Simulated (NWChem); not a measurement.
```tsv
	SMILES	formula	geometry optimised at
A	[F][BiH][F]	BiHF2	PBE0/def2-SVP
B	[CH3][Al]([OH])[F]	CH4AlFO	PBE0/def2-SVP
C	[SH][Zn][SH]	ZnH2S2	PBE0/def2-SVP
D	[NH3]->[Ag][Cl]	AgNH3Cl	PBE0/def2-SVP
```

Question: Rank by dipole moment, lowest first, as NWChem gives it at LDA (Slater exchange, PW92)/def2-SVP; def2 core potentials past Kr. Flexible species stand in one conformer each, which need not be the lowest.

Answer: B (0.71 D), C (1.25 D), A (4.00 D), D (8.89 D)
